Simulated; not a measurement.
Stepwise reaction of `CB[SiH](C)Cl` with hydrogen, as a gas-phase model of exchange steps in deposition or etching. ΔE in kJ/mol; ΔG adds harmonic PBE0-D4 terms to CCSD(T)/CBS, at 1 bar.

Program: an electronic-structure code. Geometries: PBE0-D4/def2-TZVP. ΔE: electronic, gas phase. CCSD(T)/CBS is the MP2 limit (def2-TZVPP, def2-QZVPP) plus CCSD(T) − MP2 in def2-TZVPP, frozen cores. This one scheme is used for every species. DFT in def2-TZVPP. B3LYP here is the variant with VWN-RPA as its local correlation; programs differ in this. One conformer a species, not always the lowest.

```
step                                   reaction  PBE-D4  B3LYP-D4  ωB97M-V  CCSD(T)/CBS  ΔG(500 K)
   1  `CB[SiH](C)Cl` + H₂ → `B[SiH](C)Cl` + CH₄    -4.7     -12.6    -10.4        -12.1       -6.4
```

Problem. Give the row of step 2, `B[SiH](C)Cl` + H₂ → `B[SiH2]Cl` + CH₄. (Best estimate.)

Solution. The calculation gave: 
```csv
step,reaction,PBE-D4,B3LYP-D4,ωB97M-V,CCSD(T)/CBS,ΔG(500 K)
2,`B[SiH](C)Cl` + H₂ → `B[SiH2]Cl` + CH₄,-17.5,-23.6,-21.1,-21.1,-17.5
```

Problem. By hand: ΔE of the 2 steps together at CCSD(T)/CBS.

Solution. (-12.1) + (-21.1) = -33.2 kJ/mol, or -16.6 kJ/mol a step.

In ΔE each step is lower than the one before. All are downhill at CCSD(T)/CBS. ΔG lies between -17.5 and -6.4 kJ/mol a step. PBE-D4 differs from CCSD(T)/CBS by 3.6 to 7.4 kJ/mol a step. Only this route is followed, and other bonds may react first. Isolated molecules leave out the surface, adducts and barriers. Largest T1 diagnostic: 0.010.

Wall-clock times of runs on species here (2 to 13 atoms): PBE-D4/def2-TZVPP single point (5 runs), 0.1 to 3.5 s each on 2 to 4 threads; CCSD(T)/def2-QZVPP single point (2 runs), 0.15 to 4.8 s each on 2 threads; PBE0-D4/def2-TZVP relaxation (5 runs), 0.15 to 86 s each on 2 to 4 threads; PBE0-D4/def2-TZVP vibrational analysis (5 runs), 0.15 s to 2.7 min each on 2 to 4 threads. They ran on AMD EPYC 9R45 or Arm Neoverse V2 (where recorded). Some hosts were shared, and the program was a development build.
